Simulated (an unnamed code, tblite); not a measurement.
Forces on nido-B6H10 (Et for H, site c on B) (C2H14B6) at its r2SCAN-D4/def2-SVP geometry. The state is a singlet with charge 0.

The xTB rows come from tblite.

GFN1-xTB (tblite), largest force 1.78 eV/Å:

```xyz
22
positions Å, forces eV/Å
B     0.693    0.986    0.812    0.357    0.597   -1.112
B     0.708   -0.011    2.232    0.352    0.267    0.982
B    -0.569   -1.380    0.101   -0.573   -0.691   -0.626
B    -0.122   -1.558    1.838   -0.157   -1.016    0.768
B    -0.740   -0.038    1.230   -1.556    0.041    0.858
B    -0.073    0.217   -0.444    1.046    0.769    0.020
C    -0.726    0.809   -1.761   -0.576    0.229   -0.001
C     0.304    1.185   -2.832    0.362    0.064   -0.360
H     0.880    2.155    1.017   -0.144   -0.427   -0.086
H     0.936    0.323    3.360   -0.109   -0.054   -0.440
H    -1.364   -2.099   -0.438    0.261    0.314    0.186
H    -0.623   -2.315    2.619    0.135    0.282   -0.270
H    -1.799    0.396    1.592    0.474   -0.224   -0.132
H    -1.281    1.716   -1.457    0.181   -0.153   -0.218
H    -1.483    0.127   -2.191    0.291    0.149    0.020
H    -0.169    1.633   -3.721    0.036   -0.128    0.343
H     1.039    1.906   -2.441   -0.277   -0.191   -0.042
H     0.870    0.302   -3.176   -0.244    0.197    0.182
H     1.689    0.261    1.336    0.067    0.123   -0.043
H     1.116   -1.340    2.204   -0.005   -0.082   -0.015
H     0.256   -2.247    0.782    0.030   -0.053    0.067
H     0.458   -1.029   -0.662    0.051   -0.015   -0.081
```

GFN2-xTB (tblite), largest force 1.26 eV/Å:

```
B 0.034 0.276 -0.535
B 0.395 -0.027 0.360
B 0.012 -0.423 -0.416
B 0.285 -0.691 0.271
B -0.802 -0.151 0.554
B 0.830 0.036 0.946
C -0.515 0.341 -0.106
C 0.231 0.122 -0.368
H -0.096 -0.466 -0.209
H -0.145 0.012 -0.528
H 0.273 0.421 0.186
H 0.105 0.365 -0.291
H 0.470 -0.133 -0.192
H 0.187 -0.204 -0.347
H 0.308 0.242 -0.041
H 0.136 -0.149 0.331
H -0.356 -0.260 -0.083
H -0.270 0.263 0.162
H -0.213 0.274 0.092
H -0.334 -0.048 0.059
H -0.234 0.093 0.223
H -0.300 0.108 -0.066
```

PBE-D4/def2-TZVP (unnamed code), largest force 0.18 eV/Å:

```
B -0.060 -0.044 0.000
B -0.045 -0.006 -0.011
B -0.011 0.039 0.029
B -0.008 0.040 -0.029
B -0.010 0.000 0.024
B 0.016 -0.033 0.150
C -0.096 -0.035 0.100
C 0.117 0.038 -0.114
H -0.015 -0.153 -0.026
H -0.027 -0.048 -0.158
H 0.111 0.094 0.072
H 0.071 0.096 -0.103
H 0.155 -0.063 -0.053
H 0.027 -0.035 -0.021
H 0.043 0.031 0.015
H 0.011 -0.022 0.048
H -0.042 -0.037 -0.010
H -0.033 0.038 0.019
H -0.058 0.053 0.024
H -0.041 0.010 0.019
H -0.041 0.006 0.018
H -0.066 0.029 0.008
```

Wall time with 22 atoms in the input: PBE-D4/def2-TZVP single point in the unnamed code, 5.5 s on 4 threads, on Arm Neoverse V2. The hosts were shared, so the times are rough. The unnamed code was a development build.
